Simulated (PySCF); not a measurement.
Relaxation of quintet FmI₂

All numbers come from UPBE0/[Fm Stuttgart RSC 1997 with ECP60, I def2-SVP with ECP28], scalar-relativistic core potentials, density fitting, no spin–orbit coupling, PySCF. A (50,194) grid was used.

A hand-made linear start, of D∞h symmetry, held to at least that symmetry:

Coordinates in bohr (charge 0 multiplicity 5):
```
Fm    0.0000    0.0000    0.0000
I     0.0000    0.0000    5.6692
I     0.0000    0.0000   -5.6692
```

Optimiser trace:
```tsv
step	E − E(last) (kJ/mol)	largest gradient (Eh/bohr)
0	19.88	0.02066
1	5.40	0.01222
2	0.70	0.00490
3	0.01	0.00057
4	0.00	0.00003
```

It ends at D∞h with Fm–I 2.828 Å (×2); I–Fm–I 180.0° (after a last refinement on a finer grid). A frequency run shows a minimum.

Open d and f shells are described by one determinant, and the ground state may have another occupation or spin. The pruned grid is coarse for the open f shell: energies are uncertain by about 2 kJ/mol and soft modes are noisy. No spin–orbit coupling is included, which matters more the heavier the element.

The relaxation took of the order of 7 core-minutes on a shared host.
